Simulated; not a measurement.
Geometry optimisation of [RuCp(C6H5iPr)]+ (C₁₄H₁₇Ru⁺).

```yaml
crystal:
  periodic: [false, false, false]
  atoms:
    - {symbol: C, position_ang: [-0.351610, -2.318910, 2.413900]}
    - {symbol: C, position_ang: [-1.325050, -1.281830, 2.467410]}
    - {symbol: C, position_ang: [-0.637890, -0.037110, 2.553440]}
    - {symbol: C, position_ang: [0.760160, -0.305450, 2.547630]}
    - {symbol: C, position_ang: [0.936780, -1.716690, 2.459640]}
    - {symbol: C, position_ang: [0.279760, 0.420940, -1.119620]}
    - {symbol: C, position_ang: [0.687250, 1.870080, -1.215650]}
    - {symbol: C, position_ang: [0.262500, 2.418670, -2.583300]}
    - {symbol: C, position_ang: [0.094440, 2.706780, -0.080150]}
    - {symbol: C, position_ang: [1.256350, -0.607980, -1.127290]}
    - {symbol: C, position_ang: [0.882450, -1.971440, -1.160630]}
    - {symbol: C, position_ang: [-0.483630, -2.328460, -1.174490]}
    - {symbol: C, position_ang: [-1.469800, -1.317100, -1.139550]}
    - {symbol: C, position_ang: [-1.088560, 0.043430, -1.102220]}
    - {symbol: Ru, position_ang: [-0.109100, -1.025680, 0.627810]}
    - {symbol: H, position_ang: [-0.555750, -3.380440, 2.451480]}
    - {symbol: H, position_ang: [-2.394140, -1.420640, 2.560750]}
    - {symbol: H, position_ang: [-1.099760, 0.925700, 2.727200]}
    - {symbol: H, position_ang: [1.547120, 0.417710, 2.717350]}
    - {symbol: H, position_ang: [1.878670, -2.242140, 2.546970]}
    - {symbol: H, position_ang: [1.778740, 1.925700, -1.146800]}
    - {symbol: H, position_ang: [0.619010, 3.438830, -2.691200]}
    - {symbol: H, position_ang: [-0.819660, 2.422540, -2.685040]}
    - {symbol: H, position_ang: [0.684930, 1.820750, -3.387310]}
    - {symbol: H, position_ang: [-0.989470, 2.753420, -0.143490]}
    - {symbol: H, position_ang: [0.477720, 3.721330, -0.138900]}
    - {symbol: H, position_ang: [0.375680, 2.289970, 0.885930]}
    - {symbol: H, position_ang: [2.307080, -0.341540, -1.190810]}
    - {symbol: H, position_ang: [1.645070, -2.738420, -1.245980]}
    - {symbol: H, position_ang: [-0.773760, -3.369050, -1.270370]}
    - {symbol: H, position_ang: [-2.519800, -1.581640, -1.210850]}
    - {symbol: H, position_ang: [-1.855710, 0.808700, -1.145850]}
basis:
  gaussian: {orbitals: def2-SVP}
total_charge: 1
hamiltonian: {xc: r2scan, dispersion: d4}
scf: {lower_state_search: "off"}
output: {orbitals: {seedname: orbitals}}
relax: {f_tol: 0.03, max_steps: 70}
```

```sh
$ dft run in.yaml --threads 2 --pin off --events-out ev --progress --plain --max-ram 22528MiB --backend cuda --devices 0, --max-vram 18GiB
```

Shortened log:

```
Functional definition: r2SCAN
mean field -17355.60494904 eV, -637.8067178258 hartree, gradient 9.5e-6 eV, S^2 0.000000; 0 other end points of the search recorded, 0 dependent functions left out
relax step   1: F+E_penalty+E_count = -17355.92117599 eV  Δ(F+E_penalty+E_count) = +0.000e0 eV  max|allowed force component| = 5.084e-1 eV/Å  Δτ_max = 0.0000 Å  (23 SCF iters, accepted)
mean field -17355.85357234 eV, -637.8158545635 hartree, gradient 3.1e-6 eV, S^2 0.000000; 0 other end points of the search recorded, 0 dependent functions left out
relax step   2: F+E_penalty+E_count = -17356.17410654 eV  Δ(F+E_penalty+E_count) = -2.529e-1 eV  max|allowed force component| = 3.849e-1 eV/Å  Δτ_max = 0.1931 Å  (21 SCF iters, accepted)
mean field -17355.88001439 eV, -637.8168262907 hartree, gradient 2.7e-6 eV, S^2 0.000000; 0 other end points of the search recorded, 0 dependent functions left out
relax step   3: F+E_penalty+E_count = -17356.20176926 eV  Δ(F+E_penalty+E_count) = -2.766e-2 eV  max|allowed force component| = 8.636e-2 eV/Å  Δτ_max = 0.0328 Å  (23 SCF iters, accepted)
mean field -17355.88327173 eV, -637.8169459957 hartree, gradient 2.6e-6 eV, S^2 0.000000; 0 other end points of the search recorded, 0 dependent functions left out
relax step   4: F+E_penalty+E_count = -17356.20528713 eV  Δ(F+E_penalty+E_count) = -3.518e-3 eV  max|allowed force component| = 6.951e-2 eV/Å  Δτ_max = 0.0631 Å  (23 SCF iters, accepted)
mean field -17355.88620220 eV, -637.8170536886 hartree, gradient 2.5e-6 eV, S^2 0.000000; 0 other end points of the search recorded, 0 dependent functions left out
relax step   5: F+E_penalty+E_count = -17356.20840051 eV  Δ(F+E_penalty+E_count) = -3.113e-3 eV  max|allowed force component| = 5.433e-2 eV/Å  Δτ_max = 0.0684 Å  (23 SCF iters, accepted)
mean field -17355.88816128 eV, -637.8171256835 hartree, gradient 3.5e-6 eV, S^2 0.000000; 0 other end points of the search recorded, 0 dependent functions left out
relax step   6: F+E_penalty+E_count = -17356.21027679 eV  Δ(F+E_penalty+E_count) = -1.876e-3 eV  max|allowed force component| = 5.021e-2 eV/Å  Δτ_max = 0.0570 Å  (22 SCF iters, accepted)
mean field -17355.89059855 eV, -637.8172152516 hartree, gradient 2.5e-6 eV, S^2 0.000000; 0 other end points of the search recorded, 0 dependent functions left out
relax step   7: F+E_penalty+E_count = -17356.21244883 eV  Δ(F+E_penalty+E_count) = -2.172e-3 eV  max|allowed force component| = 1.196e-1 eV/Å  Δτ_max = 0.1005 Å  (22 SCF iters, accepted)
mean field -17355.89273619 eV, -637.8172938084 hartree, gradient 3.3e-6 eV, S^2 0.000000; 0 other end points of the search recorded, 0 dependent functions left out
relax step   8: F+E_penalty+E_count = -17356.21441816 eV  Δ(F+E_penalty+E_count) = -1.969e-3 eV  max|allowed force component| = 1.252e-1 eV/Å  Δτ_max = 0.0599 Å  (22 SCF iters, accepted)
mean field -17355.89532219 eV, -637.8173888420 hartree, gradient 2.6e-6 eV, S^2 0.000000; 0 other end points of the search recorded, 0 dependent functions left out
relax step   9: F+E_penalty+E_count = -17356.21670429 eV  Δ(F+E_penalty+E_count) = -2.286e-3 eV  max|allowed force component| = 1.929e-1 eV/Å  Δτ_max = 0.1127 Å  (22 SCF iters, accepted)
mean field -17355.89688500 eV, -637.8174462741 hartree, gradient 3.4e-6 eV, S^2 0.000000; 0 other end points of the search recorded, 0 dependent functions left out
relax step  10: F+E_penalty+E_count = -17356.21824578 eV  Δ(F+E_penalty+E_count) = -1.541e-3 eV  max|allowed force component| = 1.532e-1 eV/Å  Δτ_max = 0.0325 Å  (22 SCF iters, accepted)
mean field -17355.89930585 eV, -637.8175352390 hartree, gradient 3.4e-6 eV, S^2 0.000000; 0 other end points of the search recorded, 0 dependent functions left out
relax step  11: F+E_penalty+E_count = -17356.22061999 eV  Δ(F+E_penalty+E_count) = -2.374e-3 eV  max|allowed force component| = 7.896e-2 eV/Å  Δτ_max = 0.0588 Å  (22 SCF iters, accepted)
mean field -17355.90152174 eV, -637.8176166715 hartree, gradient 2.6e-6 eV, S^2 0.000000; 0 other end points of the search recorded, 0 dependent functions left out
relax step  12: F+E_penalty+E_count = -17356.22271155 eV  Δ(F+E_penalty+E_count) = -2.092e-3 eV  max|allowed force component| = 6.058e-2 eV/Å  Δτ_max = 0.1057 Å  (22 SCF iters, accepted)
mean field -17355.90226205 eV, -637.8176438771 hartree, gradient 2.5e-6 eV, S^2 0.000000; 0 other end points of the search recorded, 0 dependent functions left out
relax step  13: F+E_penalty+E_count = -17356.22327710 eV  Δ(F+E_penalty+E_count) = -5.656e-4 eV  max|allowed force component| = 9.735e-2 eV/Å  Δτ_max = 0.1017 Å  (22 SCF iters, accepted)
mean field -17355.90306894 eV, -637.8176735300 hartree, gradient 3.4e-6 eV, S^2 0.000000; 0 other end points of the search recorded, 0 dependent functions left out
relax step  14: F+E_penalty+E_count = -17356.22411122 eV  Δ(F+E_penalty+E_count) = -8.341e-4 eV  max|allowed force component| = 4.310e-2 eV/Å  Δτ_max = 0.0172 Å  (23 SCF iters, accepted)
mean field -17355.90334678 eV, -637.8176837405 hartree, gradient 3.4e-6 eV, S^2 0.000000; 0 other end points of the search recorded, 0 dependent functions left out
relax step  15: F+E_penalty+E_count = -17356.22442208 eV  Δ(F+E_penalty+E_count) = -3.109e-4 eV  max|allowed force component| = 1.539e-2 eV/Å  Δτ_max = 0.0191 Å  (22 SCF iters, accepted)
mean field -17355.90351929 eV, -637.8176900801 hartree, gradient 3.4e-6 eV, S^2 0.000000; 0 other end points of the search recorded, 0 dependent functions left out
relax step  16: F+E_penalty+E_count = -17356.22460766 eV  Δ(F+E_penalty+E_count) = -1.856e-4 eV  max|allowed force component| = 2.135e-2 eV/Å  Δτ_max = 0.0354 Å  (22 SCF iters, accepted)
mean field -17355.90362228 eV, -637.8176938648 hartree, gradient 3.4e-6 eV, S^2 0.000000; 0 other end points of the search recorded, 0 dependent functions left out
relax step  17: F+E_penalty+E_count = -17356.22470758 eV  Δ(F+E_penalty+E_count) = -9.992e-5 eV  max|allowed force component| = 9.390e-3 eV/Å  Δτ_max = 0.0322 Å  (22 SCF iters, accepted)
Total energy: -17356.22472585 eV, -637.8294942033 hartree
Atom 0 at     0.019404    -2.369960     2.333405 Å, force     0.001421     0.003053     0.000369 eV/Å
Atom 1 at    -1.137362    -1.539003     2.492373 Å, force     0.005081     0.001243     0.001190 eV/Å
Atom 2 at    -0.700673    -0.174590     2.527986 Å, force     0.003062    -0.004961     0.002207 eV/Å
Atom 3 at     0.726190    -0.161375     2.390529 Å, force    -0.003042    -0.003910     0.002147 eV/Å
Atom 4 at     1.171296    -1.519255     2.270128 Å, force    -0.001552     0.002527     0.000364 eV/Å
Atom 5 at     0.146744     0.425795    -1.050657 Å, force     0.003105    -0.004558    -0.001243 eV/Å
Atom 6 at     0.661911     1.849237    -1.043367 Å, force     0.000161     0.009390    -0.004037 eV/Å
Atom 7 at     0.786078     2.327567    -2.499699 Å, force    -0.001445    -0.002101     0.004639 eV/Å
Atom 8 at    -0.180811     2.812405    -0.210063 Å, force     0.004208    -0.005960    -0.000255 eV/Å
Atom 9 at     1.065466    -0.658997    -1.198473 Å, force     0.001904     0.001544     0.002077 eV/Å
Atom 10 at     0.619227    -2.007550    -1.235031 Å, force    -0.000535    -0.001035     0.003473 eV/Å
Atom 11 at    -0.766471    -2.300392    -1.117079 Å, force     0.000345     0.001354     0.001111 eV/Å
Atom 12 at    -1.696288    -1.236122    -0.964625 Å, force     0.000907     0.000073    -0.001969 eV/Å
Atom 13 at    -1.241362     0.111744    -0.931005 Å, force    -0.001048    -0.001416    -0.003132 eV/Å
Atom 14 at    -0.154306    -1.048504     0.601176 Å, force    -0.009059     0.001409    -0.005154 eV/Å
Atom 15 at     0.022929    -3.459202     2.272400 Å, force     0.000081     0.005147     0.000641 eV/Å
Atom 16 at    -2.168985    -1.883993     2.574601 Å, force     0.004769     0.001097    -0.001037 eV/Å
Atom 17 at    -1.343710     0.698955     2.643918 Å, force     0.002748    -0.003745    -0.001340 eV/Å
Atom 18 at     1.363295     0.724217     2.384715 Å, force    -0.003510    -0.003801     0.000389 eV/Å
Atom 19 at     2.205316    -1.847401     2.155073 Å, force    -0.004825     0.001582     0.001234 eV/Å
Atom 20 at     1.677848     1.810679    -0.609557 Å, force    -0.001471    -0.000955    -0.000820 eV/Å
Atom 21 at     1.214821     3.340478    -2.528377 Å, force    -0.000916    -0.001519    -0.000101 eV/Å
Atom 22 at    -0.202320     2.363116    -2.985760 Å, force     0.001788    -0.000233     0.000238 eV/Å
Atom 23 at     1.434737     1.666155    -3.094075 Å, force    -0.001437     0.001559    -0.001046 eV/Å
Atom 24 at    -1.169039     2.991418    -0.662776 Å, force    -0.001935     0.001077     0.000265 eV/Å
Atom 25 at     0.321139     3.788889    -0.147720 Å, force     0.001806     0.000327    -0.001031 eV/Å
Atom 26 at    -0.330518     2.443958     0.817140 Å, force    -0.001336     0.000738     0.001471 eV/Å
Atom 27 at     2.138161    -0.446054    -1.230321 Å, force    -0.000464    -0.000378    -0.000843 eV/Å
Atom 28 at     1.346800    -2.821117    -1.293435 Å, force    -0.000757     0.000702    -0.001155 eV/Å
Atom 29 at    -1.108420    -3.337787    -1.086786 Å, force    -0.000078     0.000460    -0.000041 eV/Å
Atom 30 at    -2.757210    -1.455091    -0.819623 Å, force     0.000674    -0.000084     0.000528 eV/Å
Atom 31 at    -1.963870     0.911813    -0.755005 Å, force     0.001349     0.001374     0.000864 eV/Å
Dipole moment:    -0.028172    -0.219681     0.012926 e Å
Checks for a lower state left out: stability, starts, cluster_reference, orbital_swaps, neighbouring_geometries, increment
```

It took 54 s on 2 threads of AMD EPYC 7R13 on a shared host and a share (18 GiB) of an NVIDIA H100 80GB HBM3, peak host memory 0.99 GiB.

In the def2 sets Ru takes a core potential; there is no spin–orbit coupling. Another isomer (singlet) lies 0.42 eV lower at PBE0-D4/def2-TZVP; other spin states weren't run for this one.
